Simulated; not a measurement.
Values are calculated unless marked as measured or tabulated.
Q: Isoelectronic series with 75 electrons, all held in the configuration [Xe] 4f14 5d5 6s2, which need not be the ground one along the series. Code: a radial shooting solver on a logarithmic mesh with Libxc functionals. Model: scalar-relativistic Kohn-Sham, PBE, spin-polarised, spherical densities, finite nucleus; open shells are filled with parallel spins first (spin-orbit coupling, left out, can overturn this in heavy ions); Fermi nuclear charge, rms radius of each element as measured or else 0.836 A^(1/3) + 0.57 fm. Total energies (hartree) and mean radii <r> (bohr) (* marks an orbital that is empty in some or all of the ions):

| ion | E (hartree) | 5d down* | 6s down | 5d up |
|---|---|---|---|---|
| Re | -16689.5699 | 2.043 | 3.259 | 1.897 |
| Os+ | -17250.4721 | 1.737 | 2.801 | 1.680 |
| Ir2+ | -17822.9659 | 1.564 | 2.507 | 1.533 |
| Pt3+ | -18407.0366 | 1.441 | 2.293 | 1.421 |
| Au4+ | -19002.8170 | 1.346 | 2.124 | 1.331 |
| Hg5+ | -19610.3632 | 1.267 | 1.987 | 1.257 |
| Tl6+ | -20229.8244 | 1.201 | 1.871 | 1.193 |
| Pb7+ | -20861.2672 | 1.144 | 1.772 | 1.138 |
| Po9+ | -22160.6134 | 1.049 | 1.608 | 1.045 |
| At10+ | -22828.9030 | 1.009 | 1.539 | 1.005 |
| Rn11+ | -23509.2914 | 0.9719 | 1.477 | 0.9687 |

Estimate the row of Bi8+.

A: E (hartree) -21504.8395; 5d down* 1.094; 6s down 1.685; 5d up 1.088.

Cost: 12 timed runs behind this needed 0.29 to 0.31 s of wall time each (median 0.3 s), on one thread (processor not recorded).
